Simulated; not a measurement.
Reaction (redistribution): `[OH][Sc]([Cl])[Cl]` + `C[Si](C)(Cl)C#N` → `[CH3][Sc]([Cl])[Cl]` + `C[Si](O)(Cl)C#N`

Gas-phase electronic energies from the program, PBE0-D4/def2-TZVP geometries. CCSD(T)/CBS adds triple-zeta CCSD(T) − MP2 to the extrapolated MP2 energy (def2 sets, frozen cores). DFT in def2-TZVPP. B3LYP here is the variant with VWN-RPA as its local correlation; programs differ in this. For Sc outer-core shells are correlated without core-valence functions, which leaves a few kJ/mol of doubt a bond. Scalar relativity is left out up to krypton. Each species was taken in one conformer, which may not be the lowest.

`[OH][Sc]([Cl])[Cl]`:

```xyz
5

O     0.437   -1.279    0.091
Sc   -0.151    0.445   -0.033
Cl   -2.380    0.897    0.279
Cl    1.354    2.116   -0.494
H     0.741   -2.180    0.157
```

`C[Si](C)(Cl)C#N`:

```xyz
12

C    -1.601    0.308   -0.364
Si    0.021    0.015    0.474
C     1.507    0.511   -0.509
Cl    0.045    0.954    2.299
C     0.157   -1.801    0.836
N     0.240   -2.935    1.021
H    -1.732    1.372   -0.573
H    -2.428   -0.026    0.265
H    -1.642   -0.240   -1.309
H     2.425    0.292    0.039
H     1.479    1.582   -0.722
H     1.531   -0.032   -1.457
```

`[CH3][Sc]([Cl])[Cl]`:

```xyz
7

C     0.228    0.988   -0.191
Sc   -0.228   -1.062    0.221
Cl    1.218   -2.609   -0.656
Cl   -2.121   -1.428    1.460
H    -0.059    1.642    0.641
H     1.293    1.139   -0.401
H    -0.330    1.330   -1.074
```

`C[Si](O)(Cl)C#N`:

```xyz
10

C     0.383   -1.164    0.785
Si    0.083    0.188   -0.417
O     1.199    1.350   -0.210
Cl    0.063   -0.492   -2.345
C    -1.601    0.923   -0.164
N    -2.641    1.385    0.017
H    -0.375   -1.943    0.681
H     1.366   -1.608    0.613
H     0.348   -0.774    1.804
H     1.176    2.133   -0.763
```

Question: Is it downhill or uphill in electronic energy at CCSD(T)/CBS, and by how much? (Estimate.)

Answer: the program gave: Uphill: ΔE = +23.4 kcal/mol.

Question: What do these levels give: PBE-D4, PBE0-D4, B3LYP-D4, ωB97X-V, r2SCAN, PBE0, B3LYP, SCS-MP2/def2-TZVPP, CCSD/def2-TZVPP, MP2/def2-QZVPP, SCS-MP2/def2-QZVPP, HF/CBS(def2)? (An estimate is asked.)

Answer: The calculation gave: PBE-D4 24.8, PBE0-D4 24.0, B3LYP-D4 24.0, ωB97X-V 24.3, r2SCAN 23.4, PBE0 23.7, B3LYP 23.5, SCS-MP2/def2-TZVPP 24.7, CCSD/def2-TZVPP 23.8, MP2/def2-QZVPP 24.6, SCS-MP2/def2-QZVPP 24.1, HF/CBS(def2) 21.9 kcal/mol.

Largest T1 diagnostic among the species: 0.015.

In def2-TZVPP, CCSD(T) changes the Hartree–Fock value by +2.2 kcal/mol (the triples alone add +0.6 kcal/mol) and MP2 changes it by +3.1 kcal/mol. From PBE to PBE0 (25 % exact exchange), in def2-TZVPP and without D4, ΔE moves by −0.8 kcal/mol.

Wall-clock times of runs on species here (5 to 12 atoms): PBE-D4/def2-TZVPP single point (4 runs), 0.8 to 2.8 s each; PBE0-D4/def2-TZVPP single point (4 runs), 0.85 to 3.7 s each; wB97X-V/def2-TZVPP single point (4 runs), 2.4 to 9 s each; MP2/def2-QZVPP single point (4 runs), 3.2 to 34 s each; PBE0-D4/def2-TZVP vibrational analysis (3 runs), 22 s to 4.1 min each; CCSD(T)/def2-TZVPP single point (4 runs), 16 s to 5.4 min each. They ran on 4 threads of Arm Neoverse V2 (where recorded). Some hosts were shared, so the times are rough. The program was a development build.
